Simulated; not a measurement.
Am91+, configuration [He] 2s2. Method: scalar-relativistic Kohn-Sham, PBEsol, spin-polarised, spherical densities, finite nucleus; Fermi nuclear charge, rms radius 5.9048 fm; computed with a radial shooting solver on a logarithmic mesh with Libxc functionals.

Normalised radial functions P(r) = r R(r), r in bohr:

r              1s       2s
0.0005297  2.1724   0.8842
0.0006368  2.4611   0.9994
0.0007654  2.7811   1.1261
0.0009274  3.1501   1.2707
0.001115   3.5378   1.4206
0.00134    3.9581   1.5803
0.001611   4.4087   1.7476
0.001936   4.8847   1.9186
0.002327   5.3780   2.0877
0.00282    5.8981   2.2532
0.003389   6.3843   2.3897
0.004074   6.8356   2.4895
0.004897   7.2237   2.5338
0.005886   7.5149   2.5000
0.007075   7.6717   2.3622
0.008573   7.6514   2.0781
0.01031    7.4216   1.6453
0.01239    6.9655   1.0379
0.01489    6.2838   0.2544
0.0179     5.4055  -0.6821
0.02151    4.3919  -1.7149
0.02607    3.2861  -2.7918
0.03133    2.2866  -3.6884
0.03766    1.4400  -4.3050
0.04527    0.8043  -4.5175
0.05441    0.3889  -4.2687
0.06593    0.1514  -3.5707
0.07925    0.0495  -2.6468
0.09526    0.0126  -1.6978
0.1145     0.0024  -0.9195
0.1376     0.0003  -0.4076
0.1654     0.0000  -0.1424

1s: eigenvalue -138351 eV, 0 radial nodes, <r> = 0.0130 bohr, 90 % of the charge inside 0.0241 bohr. 2s: eigenvalue -34993 eV, 1 radial node at r = 0.0157 bohr, <r> = 0.0528 bohr, 90 % of the charge inside 0.0823 bohr.

Timing: the calculation behind this needed 0.04 s of wall time on one thread (processor not recorded).
